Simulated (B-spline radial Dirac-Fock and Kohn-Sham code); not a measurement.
# Binding energies of Cf

System: atomic californium in the configuration 1s2 2s2 2p6 3s2 3p6 3d10 4s2 4p6 4d10 4f14 5s2 5p6 5d10 5f10 6s2 6p6 6d1 7s1 (not the ground configuration); nuclear rms radius 5.8435 fm (A = 251).

Input file task.json (cfg lists n, l and occupation; rrms is the nuclear radius in fm):

```json
{"items": [{
  "Z": 98,
  "q": 0,
  "cfg": [[1, 0, 2], [2, 0, 2], [2, 1, 6], [3, 0, 2], [3, 1, 6], [3, 2, 10], [4, 0, 2], [4, 1, 6], [4, 2, 10], [4, 3, 14], [5, 0, 2], [5, 1, 6], [5, 2, 10], [5, 3, 10], [6, 0, 2], [6, 1, 6], [6, 2, 1], [7, 0, 1]],
  "A": 251,
  "rrms": 5.8435,
  "do": ["binding"]
}]}
```

Launch: `python xray_run.py task.json out`

Model: Dirac-Fock energy differences between relaxed states, corrected for Breit and QED terms. Program: a radial finite-basis atomic code. No correlation. Energies are counted from the vacuum level. Subshells whose hole state is unreliable or did not converge are left out.

All terms are in eV, carry their sign (relaxation lowers the binding energy) and add up to the binding energy; ⟨r⟩ is the mean radius of the orbital in the initial state.

```csv
subshell,−ε (Koopmans),relaxation,Breit,QED,binding energy,⟨r⟩ (bohr)
1s,135975.2,-115.01,-599.96,-321.65,134938.6,0.012
2s,26225.9,-70.62,-77.05,-55.54,26022.7,0.051
2p1/2,25321.8,-76.93,-127.70,-6.18,25111.0,0.041
2p3/2,20050.5,-69.49,-64.50,-7.67,19908.8,0.052
3s,6842.7,-42.37,-15.69,-13.04,6771.6,0.133
3p1/2,6429.9,-44.15,-26.35,-1.86,6357.5,0.125
3p3/2,5183.8,-40.02,-12.43,-2.13,5129.3,0.145
3d3/2,4543.8,-43.99,-11.37,0.84,4489.3,0.125
3d5/2,4302.4,-42.68,-7.54,0.26,4252.4,0.130
4s,1853.9,-22.49,-3.76,-3.55,1824.1,0.289
4p1/2,1662.7,-22.73,-6.42,-0.43,1633.2,0.286
4p3/2,1323.7,-20.53,-2.59,-0.52,1300.1,0.323
4d3/2,1021.9,-20.96,-2.02,0.25,999.2,0.317
4d5/2,960.7,-20.33,-1.08,0.10,939.4,0.328
4f5/2,562.8,-21.53,-0.17,0.24,541.4,0.313
4f7/2,546.3,-21.16,0.25,0.18,525.5,0.318
5s,438.1,-11.43,-0.89,-0.92,424.9,0.594
5p1/2,358.2,-11.05,-1.48,-0.09,345.6,0.614
5p3/2,272.9,-9.69,-0.50,-0.11,262.6,0.691
5d3/2,153.3,-8.72,-0.28,0.07,144.4,0.762
5d5/2,140.2,-8.29,-0.08,0.04,131.9,0.790
5f,10.78,-5.26,0.10,0.03,5.65,1.196
6p1/2,41.43,-3.48,-0.23,-0.01,37.70,1.472
6p3/2,27.11,-2.65,-0.05,-0.01,24.40,1.747
6d,2.71,-0.22,0.00,0.01,2.50,4.475
7s,5.76,-0.45,-0.01,-0.01,5.29,4.216
```

For the deepest level, K (1s), the Breit terms make up -0.445 % of the binding energy, QED -0.238 % and orbital relaxation -0.085 %.

Spin-orbit splittings: 2p 5202.2 eV, 3p 1228.2 eV, 3d 236.8 eV, 4p 333.1 eV, 4d 59.80 eV, 4f 15.85 eV, 5p 83.08 eV, 5d 12.53 eV.

Values without a named source are computed, but for edge energies of neutral atoms, which are taken from tables.
